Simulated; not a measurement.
The gradient vanishes at this geometry of O3Ti2.

```xyz
5

O     -1.8540    -0.5897     0.0000
Ti    -1.2228     0.9699     0.0000
O      0.0000    -0.7604     0.0000
Ti     1.2228     0.9699     0.0000
O      1.8540    -0.5897     0.0000
```
Charge 0, spin multiplicity 1.

Task: Minimum or saddle, according to B3LYP (VWN5)-D3(BJ)/def2-TZVP, restricted as run?

Result: Saddle of order 4, 662i, 260i, 258i, 231i cm⁻¹. Modes (cm⁻¹): 662i, 260i, 258i, 231i, 271, 396, 524, 866, 911. The lowest imaginary mode moves mainly O3, O1, O5. Stepping along it and relaxing lowers the energy by 111.0 kcal/mol: the atoms rearrange to a network that is three-dimensional, 8 bonds (1 O with 2 neighbours, 2 O with 3 neighbours, 2 Ti with 4 neighbours), and the point group is then Cs (minimum). The finite-difference Hessian keeps the D3 coordination weights fixed. Another start of this set ends 114.4 kcal/mol lower than the final point (three-dimensional, 7 bonds (3 O with 2 neighbours, 2 Ti with 4 neighbours); D3h). The multiplicity was held at 1; other spin states were not compared, and one may lie lower.
